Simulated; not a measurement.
Consider the formal exchange of groups at a C–Si bond: `C[SiH](C)C` + `CB(S)O[SiH3]` → `CCB(S)O[SiH3]` + `C[SiH2]C`.

Computed with an electronic-structure code on PBE0-D4/def2-TZVP structures; ΔE is electronic, products minus reactants. CCSD(T)/CBS adds triple-zeta CCSD(T) − MP2 to the extrapolated MP2 energy (def2 sets, frozen cores). Functionals use def2-TZVPP. B3LYP here is the variant with VWN-RPA as its local correlation; programs differ in this. One conformer a species, not always the lowest.

(1) Is it downhill or uphill in electronic energy at CCSD(T)/CBS, and by how much? (Best estimate.)

(2) What do these levels give: PBE-D4, PBE0-D4, B3LYP-D4, ωB97X-V, B2PLYP, r2SCAN, PBE0, MP2/def2-TZVPP, SCS-MP2/def2-TZVPP, CCSD/def2-TZVPP, HF/def2-QZVPP, MP2/def2-QZVPP? (Best estimate.)

Largest T1 diagnostic among the species: 0.012.

## Answers

(1) The calculation gave: Uphill: ΔE = +0.52 eV.

(2) Computed: PBE-D4 0.54, PBE0-D4 0.54, B3LYP-D4 0.53, ωB97X-V 0.50, B2PLYP 0.53, r2SCAN 0.57, PBE0 0.53, MP2/def2-TZVPP 0.53, SCS-MP2/def2-TZVPP 0.49, CCSD/def2-TZVPP 0.50, HF/def2-QZVPP 0.47, MP2/def2-QZVPP 0.54 eV.

In def2-TZVPP, CCSD(T) changes the Hartree–Fock value by +0.04 eV (the triples alone add +0.01 eV) and MP2 changes it by +0.06 eV.

Wall-clock times of runs on species here: PBE0-D4/def2-TZVP vibrational analysis (3 runs), 87 s to 4.1 min each. They ran on 2 to 4 threads of Arm Neoverse V1 (where recorded). Some shared hosts; development build.
